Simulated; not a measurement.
The numbers below are computed, except where a source is named.
Species: Os III. Configuration: [Xe] 4f14 5d6 (the NIST ground configuration). Level of theory: scalar-relativistic Kohn-Sham, SCAN, spin-polarised, spherical densities, finite nucleus; open shells are filled with parallel spins first (spin-orbit coupling, left out, can overturn this in heavy ions); meta-GGA in the generalised Kohn-Sham scheme; Fermi nuclear charge, rms radius 5.4126 fm (a radial shooting solver on a logarithmic mesh with Libxc functionals).

Radial electron density D(r) = 4 pi r^2 rho(r):

r (bohr)  D(r) (e/bohr)  spin D(r)
0.001021          8.962  -0.000129
0.001362          13.74  -0.000196
0.001817          20.71  -0.000293
0.002423          30.47  -0.000426
0.003232          43.47  -0.000598
0.00431           59.50  -0.000804
0.005749          77.13   -0.00102
0.007729          93.59   -0.00123
0.01031           103.3   -0.00140
0.01375           103.4   -0.00161
0.01834           96.27   -0.00193
0.02446           93.02   -0.00167
0.03262           106.2    0.00327
0.04351           131.2     0.0251
0.05803           140.4     0.0836
0.0774            120.7      0.183
0.1032            109.3      0.258
0.1377            126.9      0.186
0.1837            117.3   -0.00421
0.2449            75.30     0.0543
0.3267            73.14      0.428
0.4357            79.64      0.388
0.5812            49.83    -0.0540
0.7814            25.03      0.547
1.042             17.14       2.20
1.39              10.43       2.97
1.854             4.505       2.07
2.473             1.459      0.858
3.298            0.3133      0.189
4.399           0.03463     0.0185
5.867          0.001492   0.000606

D(r) has 4 maxima, at r = 0.0119, 0.0549, 0.152, 0.402 bohr, and minima at 0.0229, 0.0984, 0.283 bohr, inside which lie 1.89, 11.06, 29.92 electrons.

Cost: the run behind this needed 0.28 s on one thread (processor not recorded).
